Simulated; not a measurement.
The numbers below are computed, except where a source is named.
Md4+, 97 electrons, occupied as [Rn] 5f11 (the NIST ground configuration).

Level of theory: Dirac Kohn-Sham, SOGGA, spin-unpolarised, spherical densities, point nucleus; open shells fill j = l - 1/2 first (a radial shooting solver on a logarithmic mesh with Libxc functionals).

Energy parts (eV):
| part | energy |
|---|---|
| total | -975409.09 |
| kinetic | 1275273.81 |
| electron-nucleus | -2589435.65 |
| Hartree | 354040.59 |
| exchange-correlation | -15287.84 |

Orbitals (lengths in bohr, moments of r in powers of bohr; r(max) is where P^2 peaks):
| orbital | occ. | eigenvalue (eV) | <r^2> | r(max) | <r^4> | <r> | small-component weight |
|---|---|---|---|---|---|---|---|
| 1s1/2 | 2 | -146244.9 | 0.0001978 | 0.006742 | 1.162e-07 | 0.01177 | 1.60e-01 |
| 2s1/2 | 2 | -28370.10 | 0.002869 | 0.04173 | 0.00001498 | 0.04854 | 3.84e-02 |
| 2p1/2 | 2 | -27419.17 | 0.001933 | 0.02890 | 8.318e-06 | 0.03876 | 3.85e-02 |
| 2p3/2 | 4 | -21252.28 | 0.003089 | 0.03910 | 0.00001882 | 0.05032 | 3.11e-02 |
| 3s1/2 | 2 | -7400.327 | 0.01868 | 0.1186 | 0.0005332 | 0.1271 | 1.33e-02 |
| 3p1/2 | 2 | -6971.794 | 0.01662 | 0.1092 | 0.0004449 | 0.1188 | 1.33e-02 |
| 3p3/2 | 4 | -5516.134 | 0.02265 | 0.1292 | 0.0008037 | 0.1395 | 1.11e-02 |
| 3d3/2 | 4 | -4870.741 | 0.01679 | 0.09856 | 0.0004959 | 0.1196 | 1.10e-02 |
| 3d5/2 | 6 | -4593.881 | 0.01836 | 0.1037 | 0.0005827 | 0.1255 | 1.05e-02 |
| 4s1/2 | 2 | -2017.265 | 0.08506 | 0.2629 | 0.01035 | 0.2742 | 5.02e-03 |
| 4p1/2 | 2 | -1819.824 | 0.08392 | 0.2582 | 0.01031 | 0.2712 | 4.91e-03 |
| 4p3/2 | 4 | -1422.739 | 0.1095 | 0.2960 | 0.01738 | 0.3104 | 4.07e-03 |
| 4d3/2 | 4 | -1119.439 | 0.1063 | 0.2824 | 0.01727 | 0.3038 | 3.85e-03 |
| 4d5/2 | 6 | -1049.528 | 0.1140 | 0.2928 | 0.01978 | 0.3149 | 3.66e-03 |
| 4f5/2 | 6 | -649.7381 | 0.1025 | 0.2437 | 0.01816 | 0.2971 | 3.31e-03 |
| 4f7/2 | 8 | -630.1980 | 0.1060 | 0.2481 | 0.01936 | 0.3024 | 3.23e-03 |
| 5s1/2 | 2 | -502.1544 | 0.3454 | 0.5336 | 0.1664 | 0.5556 | 1.76e-03 |
| 5p1/2 | 2 | -420.4783 | 0.3676 | 0.5442 | 0.1917 | 0.5719 | 1.65e-03 |
| 5p3/2 | 4 | -316.3591 | 0.4798 | 0.6189 | 0.3272 | 0.6537 | 1.33e-03 |
| 5d3/2 | 4 | -198.8221 | 0.5748 | 0.6532 | 0.4937 | 0.7115 | 1.11e-03 |
| 5d5/2 | 6 | -183.4382 | 0.6199 | 0.6763 | 0.5755 | 0.7389 | 1.04e-03 |
| 6s1/2 | 2 | -107.3935 | 1.610 | 1.108 | 3.683 | 1.202 | 4.46e-04 |
| 6p1/2 | 2 | -82.1460 | 1.947 | 1.193 | 5.512 | 1.319 | 3.68e-04 |
| 6p3/2 | 4 | -64.2932 | 2.678 | 1.392 | 10.42 | 1.547 | 2.66e-04 |
| 5f5/2 | 6 | -53.4294 | 1.165 | 0.7882 | 2.556 | 0.9887 | 6.03e-04 |
| 5f7/2 | 5 | -51.0432 | 1.230 | 0.8042 | 2.869 | 1.015 | 5.75e-04 |
| 6d3/2 | 0 | -36.1608 | 4.674 | 1.755 | 33.31 | 2.035 | 1.48e-04 |
| 6d5/2 | 0 | -34.6237 | 5.060 | 1.831 | 38.83 | 2.118 | 1.37e-04 |
| 7s1/2 | 0 | -34.4112 | 7.958 | 2.506 | 87.48 | 2.681 | 9.91e-05 |
| 7p1/2 | 0 | -27.8839 | 10.16 | 2.834 | 143.1 | 3.027 | 8.01e-05 |
| 7p3/2 | 0 | -24.3694 | 12.87 | 3.219 | 228.1 | 3.406 | 6.69e-05 |

The highest occupied level is 5f7/2 at -51.043 eV. Summed over all electrons, <r^2> = 44.04 bohr^2, which gives a Langevin (diamagnetic) susceptibility term of -34.9 x 10^-6 cm^3/mol.

The calculation behind this took 0.21 s on one thread (processor not recorded).
